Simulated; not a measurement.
Worked example: the step energy

An elementary step of CH₉FOSi, closed shell (CH₆Si ([CH3][SiH3]) + H₂O + HF → CH₆OSi ([CH3][SiH2][OH]) + HF + H₂; Si–H, H–O, H–F broken or loosened, Si–O, H–H, H–F formed or tightened). “Start” and “end” are the PBE0-D4/def2-TZVP structures reached by relaxing down either side of its saddle point, with the molecules still in contact.

Computed with an electronic-structure code (basis: def2-TZVPP and def2-QZVPP); correlated methods freeze the cores.

Energies in eV:

| quantity | end | start |
| --- | --- | --- |
| Hartree–Fock, triple zeta (X = 3) | -13782.14221 | -13781.29617 |
| Hartree–Fock, quadruple zeta (X = 4) | -13782.69068 | -13781.82914 |
| MP2 correlation, X = 3 | -23.39354 | -23.35526 |
| MP2 correlation, X = 4 | -25.26495 | -25.22123 |
| CCSD(T) correlation, X = 3 | -25.30040 | -25.33277 |

(1) Work out the step energy at the basis limit: extrapolate Hartree–Fock as E(X) = E∞ + A exp(−7.88 √X) and the MP2 correlation as E(X) = E∞ + B X^−2.97 (the exponents that Neese and Valeev fitted for def2-TZVPP and QZVPP), then add CCSD(T) − MP2 in triple zeta.

No T1 diagnostic of these runs exceeds 0.012.

## Answers

(1) Each step is linear, so take the differences first (end − start): Hartree–Fock -0.84604 (X = 3) and -0.86154 (X = 4); MP2 correlation -0.03828 and -0.04372; CCSD(T) correlation 0.03237.
Two points give E∞ = E(4) + w [E(4) − E(3)], with w = 1/(exp(7.88 (2 − √3)) − 1) = 0.1377 for Hartree–Fock and w = 1/((4/3)^2.97 − 1) = 0.7407 for the correlation.
Hartree–Fock: -0.86154 + 0.1377 × (-0.01550) = -0.8637 eV.
MP2 correlation: -0.04372 + 0.7407 × (-0.00544) = -0.0477 eV.
CCSD(T) − MP2: 0.03237 − (-0.03828) = 0.0707 eV.
Sum: -0.8637 + (-0.0477) + 0.0707 = -0.8407 eV, or -19.39 kcal/mol. Plain CCSD(T) in triple zeta gives -0.8137 eV, so the larger basis shifts the result by -0.0270 eV.

Labels in which every atom is bracketed show which atoms are joined, not bond orders.

For scale, one of the runs: CCSD(T)/def2-TZVPP, 261 basis functions, launched by `dft run in.yaml --threads 8 --pin off --events-out ev --progress --plain --max-ram 19148MiB`. Time: 100 s of wall clock on 8 CPU threads of an Arm Neoverse V1; the host was shared. Peak host memory: 6.4 GiB.
